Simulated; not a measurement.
Fr2+, configuration [Hg] 6p5. Method: Dirac Kohn-Sham, PBE, spin-unpolarised, spherical densities, finite nucleus; open shells fill j = l - 1/2 first; Fermi nuclear charge, rms radius 5.6951 fm; computed with a radial shooting solver on a logarithmic mesh with Libxc functionals.

Unscreened Slater integrals over Kohn-Sham orbitals (cm^-1). Large and small components are both included.

| integral | value |
|---|---|
| F0(6p3/2,6p3/2) | 88871 |
| F2(6p3/2,6p3/2) | 48672 |
| F0(6p3/2,6p1/2) | 93598 |
| G2(6p3/2,6p1/2) | 49164 |
| F0(6p3/2,6s1/2) | 98307 |
| G1(6p3/2,6s1/2) | 58717 |
| F0(6p3/2,5d5/2) | 108960 |
| F2(6p3/2,5d5/2) | 34902 |
| G1(6p3/2,5d5/2) | 10987 |
| G3(6p3/2,5d5/2) | 10179 |
| F0(6p1/2,6p1/2) | 99541 |
| F0(6p1/2,6s1/2) | 105640 |
| G1(6p1/2,6s1/2) | 71824 |
| F0(6p1/2,5d5/2) | 120150 |
| G3(6p1/2,5d5/2) | 15451 |
| F0(6s1/2,6s1/2) | 113410 |
| F0(6s1/2,5d5/2) | 133480 |
| G2(6s1/2,5d5/2) | 25835 |
| F0(5d5/2,5d5/2) | 188620 |
| F2(5d5/2,5d5/2) | 99720 |
| F4(5d5/2,5d5/2) | 67428 |

Time and hardware: the calculation behind this needed 0.23 s (wall time) on one thread (processor not recorded).
